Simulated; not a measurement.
`C[O][Hf]([NH2])([OH])[OH]` and `C[O][Hf]([NH2])([OH])[O][SiH3]` differ in one atom or group.

PBE0-D4/def2-TZVP geometries, multiplicity 1. Each molecule was computed in one conformer, which needn't be the lowest.

Elements past krypton have def2 core potentials.

| property | `C[O][Hf]([NH2])([OH])[OH]` |
| --- | --- |
| HOMO energy (PBE/def2-TZVPP) / eV | -5.43 |
| LUMO energy (B3LYP/def2-TZVPP) / eV | -0.22 |
| size of the dipole moment (ωB97M-V/def2-TZVPP) / D | 0.91 |
| HOMO energy (ωB97M-V/def2-TZVPP) / eV | -9.21 |
| LUMO energy (PBE/def2-TZVPP) / eV | -0.61 |
| HOMO–LUMO gap (B3LYP/def2-TZVPP) / eV | 6.38 |

Question: Give the same properties after the change, and the shifts. (Best estimate.)

Answer: the program gave:
```json
{"property": "HOMO energy (PBE/def2-TZVPP) / eV", "`C[O][Hf]([NH2])([OH])[O][SiH3]`": "-5.65", "shift": "-0.22"}
{"property": "LUMO energy (B3LYP/def2-TZVPP) / eV", "`C[O][Hf]([NH2])([OH])[O][SiH3]`": "-0.40", "shift": "-0.18"}
{"property": "size of the dipole moment (ωB97M-V/def2-TZVPP) / D", "`C[O][Hf]([NH2])([OH])[O][SiH3]`": "2.11", "shift": "1.20"}
{"property": "HOMO energy (ωB97M-V/def2-TZVPP) / eV", "`C[O][Hf]([NH2])([OH])[O][SiH3]`": "-9.43", "shift": "-0.22"}
{"property": "LUMO energy (PBE/def2-TZVPP) / eV", "`C[O][Hf]([NH2])([OH])[O][SiH3]`": "-0.84", "shift": "-0.23"}
{"property": "HOMO–LUMO gap (B3LYP/def2-TZVPP) / eV", "`C[O][Hf]([NH2])([OH])[O][SiH3]`": "6.41", "shift": "0.03"}
```

Dipoles are sizes alone; their direction can turn.

B3LYP here is the variant with VWN-RPA as its local correlation; programs differ in this.

Positive LUMOs are unbound, so they and the gaps depend on the basis.

Wall times of runs on species here (13 to 16 atoms): PBE0-D4/def2-TZVPP single point (2 runs), 2 to 2.9 s each; B97M-V/def2-TZVPP single point (2 runs), 3.5 to 3.8 s each; wB97M-V/def2-TZVPP single point (2 runs), 4.5 to 7 s each; PBE0-D4/def2-TZVP relaxation (2 runs), 59 s to 2.1 min each; PBE0-D4/def2-TZVP vibrational analysis (2 runs), 2.5 min each. They ran on one NVIDIA H100 GPU, with 2 threads of AMD EPYC 7R13 (where recorded). Some hosts and some GPUs were shared, and the program was a development build.
